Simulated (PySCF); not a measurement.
# Magnetic susceptibility: (Me2Al-mu-Cl)2

Geometry (Å), atoms numbered from 1 in this order:
```xyz
20

Al   -0.148    1.498    0.562
C    -1.888    2.336    0.094
C     1.445    2.143    1.560
Cl    0.608    0.543   -1.302
Al    0.147   -1.501   -0.550
C     1.879   -2.356   -0.082
C    -1.441   -2.124   -1.572
Cl   -0.596   -0.546    1.323
H    -2.423    2.694    0.978
H    -2.581    1.672   -0.437
H    -1.756    3.214   -0.547
H     1.198    2.421    2.589
H     2.264    1.417    1.628
H     1.872    3.042    1.106
H     2.406   -2.724   -0.968
H     1.741   -3.230    0.562
H     2.583   -1.698    0.441
H    -1.276   -2.080   -2.654
H    -1.677   -3.169   -1.351
H    -2.358   -1.554   -1.380
```

Theory: GIAO BP86/def2-SVP magnetisability, rotational g tensor and spin-rotation constants, non-relativistic, gas phase (PySCF). Geometry: GFN2-xTB.

**Question.** What are the magnetisability and the molar susceptibility?

**Answer.** Isotropic -2115 × 10⁻³⁰ J/T², or -127.3 × 10⁻⁶ cm³/mol; principal values -2159, -2140, -2045 × 10⁻³⁰ J/T², anisotropy 105 × 10⁻³⁰ J/T² (root of half the summed squared differences of the principal values). The susceptibility is in cgs units.

**Question.** Split it along the inertial axes a, b, c into diamagnetic and paramagnetic parts about the centre of mass, with the quadrupole moment.

**Answer.** 
```tsv
axis	χ (10⁻⁶ cm³/mol)	diamagnetic (10⁻⁶ cm³/mol)	paramagnetic (10⁻⁶ cm³/mol)	summed x² of all electrons (Å²)	quadrupole Θ (D Å)
a	-128.9	-1100.6	971.7	305.8	+3.03
b	-123.2	-1735.5	1612.3	156.2	-4.08
c	-130.0	-1960.0	1830.0	103.2	+1.05
```
Anisotropies 2χaa − χbb − χcc = -4.6 and 2χbb − χaa − χcc = +12.5 × 10⁻⁶ cm³/mol. Θ is traceless in Buckingham's convention.

**Question.** And the rotational g tensor?

**Answer.** 
| axis | rotational constant (GHz) | g | nuclear part | electronic part |
| --- | --- | --- | --- | --- |
| a | 1.2886 | -0.0070 | 0.5813 | -0.5882 |
| b | 0.7506 | -0.0046 | 0.5640 | -0.5686 |
| c | 0.7017 | -0.0031 | 0.6002 | -0.6033 |

Asymmetric top; isotopes 27Al, 12C, 35Cl, 1H; no vibrational averaging.

The PySCF run behind this (20 atoms in its input) took 81 s of wall time on one thread of AMD EPYC 7R43, with a peak memory of 0.71 GiB. The host was shared, so the time is rough.
